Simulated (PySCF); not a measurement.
# Ionisation energy of No⁶⁰⁺ by level of theory

No⁶⁰⁺ [Kr] 4d6 (5D) → No⁶¹⁺ [Kr] 4d5 (6S), as a difference of total energies. Calculation: PySCF 2.14, in an uncontracted even-tempered set (18 s from 9.5 bohr⁻², ratio 2.5; 14 p from 12 bohr⁻², ratio 2.5; 8 d from 12 bohr⁻², ratio 2.5; 4 f from 54 bohr⁻², ratio 2.7; 3 g from 81 bohr⁻², ratio 2.7); scalar relativity by spin-free X2C-1e. Correlated levels: outer shells: [Ar] 3d10 frozen; virtual orbitals above 40 to 60 times the deepest correlated orbital energy dropped. The calculations carry no spin-orbit coupling.

| method | ionisation energy (eV) |
| --- | --- |
| UHF | 3991.6 |
| LDA | 3995.5 |
| PBE0 | 3995.3 |
| r2SCAN | 3994.4 |
| SCS-MP2 (outer shells) | 3992.1 |

Estimate what MP2 (outer shells) gives.

3991.9 eV, closest to SCS-MP2 (outer shells) among the rows shown.

Estimate what PBE gives.

3995.7 eV, closest to LDA among the rows shown.

Spin-orbit coupling is strong in these open shells (close to jj coupling). The scalar numbers leave it out and a first-order estimate fails, so it can dominate the gap to the real levels.

Breit and QED terms and the two-electron picture change are absent.

For comparison: 3962 ± 10 eV (theoretical estimate listed by NIST; NIST Atomic Spectra Database, ionization energies).
